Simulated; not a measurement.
Cf3+, configuration [Rn] 5f9.

Calculated with a radial shooting solver on a logarithmic mesh with Libxc functionals: scalar-relativistic Kohn-Sham, BLYP, spin-polarised, spherical densities, finite nucleus; open shells are filled with parallel spins first (spin-orbit coupling, left out, can overturn this in heavy ions); Fermi nuclear charge, rms radius 5.84 fm (estimated from 0.836 A^(1/3) + 0.57 fm).

Energy parts (eV):
| part | energy |
|---|---|
| total | -895603.06 |
| kinetic | 1082624.47 |
| electron-nucleus | -2291387.36 |
| Hartree | 327591.98 |
| exchange-correlation | -14432.14 |

Orbitals (lengths in bohr, moments of r in powers of bohr; r(90%) holds 90 % of the orbital's charge):
orbital  occ.  eigenvalue (eV)  r(90%)   <1/r>      <r^2>
1s down     1        -135526.2  0.0231   138.0  0.0002179
1s up       1        -135526.2  0.0231   138.0  0.0002179
2s up       1        -25999.52  0.0815   32.58   0.003227
2s down     1        -25999.50  0.0815   32.58   0.003227
2p up       3        -21099.97  0.0809   26.21   0.002991
2p down     3        -21099.95  0.0809   26.21   0.002991
3s up       1        -6717.559   0.198   11.93    0.02069
3s down     1        -6716.886   0.198   11.94    0.02069
3p up       3        -5377.068   0.210   10.17    0.02278
3p down     3        -5376.355   0.210   10.17    0.02278
3d up       5        -4322.976   0.198   9.355    0.01908
3d down     5        -4322.414   0.198   9.356    0.01908
4s up       1        -1794.206   0.413   5.230    0.09419
4s down     1        -1793.774   0.413   5.229    0.09420
4p up       3        -1357.320   0.453   4.520     0.1119
4p down     3        -1356.961   0.453   4.520     0.1119
4d up       5        -956.1137   0.479   4.080     0.1212
4d down     5        -955.7123   0.479   4.080     0.1211
4f up       7        -545.2860   0.485   3.742     0.1159
4f down     7        -544.6437   0.485   3.742     0.1158
5s up       1        -432.1247   0.831   2.407     0.3885
5s down     1        -430.0602   0.829   2.413     0.3872
5p up       3        -293.0996   0.947   2.054     0.4994
5p down     3        -290.4633   0.945   2.059     0.4975
5d up       5        -157.3263    1.12   1.723     0.6766
5d down     5        -154.2662    1.12   1.727     0.6749
6s up       1         -85.4994    1.82   1.034      1.839
6s down     1         -82.8801    1.84   1.025      1.867
6p up       3         -52.0488    2.29  0.8122      2.842
6p down     3         -50.1902    2.33  0.7991      2.923
5f up       7         -33.8857    1.77   1.184      1.505
5f down     2         -30.9658    1.82   1.169      1.583

The highest occupied level is 5f down at -30.966 eV. Spin moment in Bohr magnetons: 5.

Timing: the run behind this needed 0.46 s on one thread (processor not recorded).
